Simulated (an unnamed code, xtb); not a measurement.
C4H6FNa: which of two structures lies lower

Structure I: a singlet given by its coordinates. Structure II: a singlet given by its coordinates. Both are gas-phase species (loosely bound parts included), relaxed with B3LYP/6-31G*.

I (Å):

```xyz
12

C    -2.0894   -1.0387    2.7488
C    -1.3526   -0.0200    2.2725
C    -0.9585    0.1214    0.8667
C    -0.1265    1.0985    0.4534
F     0.9309    1.6702    3.1675
Na    1.3495   -0.1536    2.6122
H    -2.3593   -1.1004    3.7993
H    -2.4725   -1.8258    2.1007
H    -0.9568    0.7604    2.9314
H    -1.3762   -0.5941    0.1553
H     0.1423    1.2085   -0.5945
H     0.2909    1.7866    1.1944
```

Close contacts (Å): C1–C2 1.34, C2–C3 1.47, C2–Na6 2.73, C3–C4 1.35, C3–Na6 2.91, C4–Na6 2.90, F5–Na6 1.95, C1–H7 1.09, C1–H8 1.09, C2–H9 1.10, C3–H10 1.09, C4–H11 1.09, C4–H12 1.09.

II (Å):

```xyz
12

C     1.5381   -0.4851    0.5310
C     1.2048    0.4169    1.4763
C     0.3089    1.5839    1.3196
C    -0.3423    1.9649    0.2020
F    -0.5530   -0.4009   -1.5480
Na   -1.2269   -0.6718    0.2814
H     2.2334   -1.2858    0.7736
H     1.1091   -0.4602   -0.4782
H     1.6477    0.3192    2.4682
H     0.2062    2.1963    2.2164
H    -0.3034    1.3805   -0.7254
H    -0.9530    2.8650    0.2163
```

Close contacts (Å): C1–C2 1.35, C1–Na6 2.78, C2–C3 1.48, C2–Na6 2.92, C3–C4 1.35, C3–Na6 2.92, C4–Na6 2.78, F5–Na6 1.97, C1–H7 1.09, C1–H8 1.10, C2–H9 1.09, C3–H10 1.09, C4–H11 1.10, C4–H12 1.09.

Question: Which of the two would you expect CCSD(T)/def2-SVP + ΔMP2/def2-TZVPP electronic energies to favour?

Answer: Not settled: CCSD(T)/def2-SVP + ΔMP2/def2-TZVPP gives E(II) − E(I) = +1.15 kcal/mol, but this leans on the basis-set step: CCSD(T) alone gives +0.80 kcal/mol.

How the difference moves with the method:

| level | geometry | E(II) − E(I) (kcal/mol) | departure from the last row (kcal/mol) | job, with rough time for the two |
| --- | --- | --- | --- | --- |
| B3LYP/6-31G* | B3LYP/6-31G* | +0.54 | −0.61 | optimisation, 1.8 min |
| HF/def2-SVP | B3LYP/6-31G* | +1.70 | +0.55 | part of the CCSD(T) run |
| MP2/def2-SVP | B3LYP/6-31G* | +0.84 | −0.31 | part of the CCSD(T) run |
| CCSD(T)/def2-SVP | B3LYP/6-31G* | +0.80 | −0.35 | single point |
| CCSD(T)/def2-SVP + ΔMP2/def2-TZVPP | B3LYP/6-31G* | +1.15 |  | single point, 53 s |

The largest departure from CCSD(T)/def2-SVP + ΔMP2/def2-TZVPP is that of B3LYP/6-31G*, 0.61 kcal/mol. Levels run at GFN2-xTB geometries aren't shown. The last row adds to CCSD(T) the change of the MP2 difference between the two basis sets, here +0.35 kcal/mol.

With harmonic frequencies from B3LYP/6-31G* (ideal gas, rigid rotor, one conformer each, 1000 K, 1 atm): on the last row, ΔE + ΔZPE = +1.40 kcal/mol. A mode under 50 cm⁻¹ makes harmonic enthalpies and free energies unreliable, so none is given.

The correlated steps freeze 6 core orbitals; the last core shell of Na is correlated, in a basis made for valence electrons. Programs: unnamed code; the last row on 2 threads of Arm Neoverse V2 on a shared host.
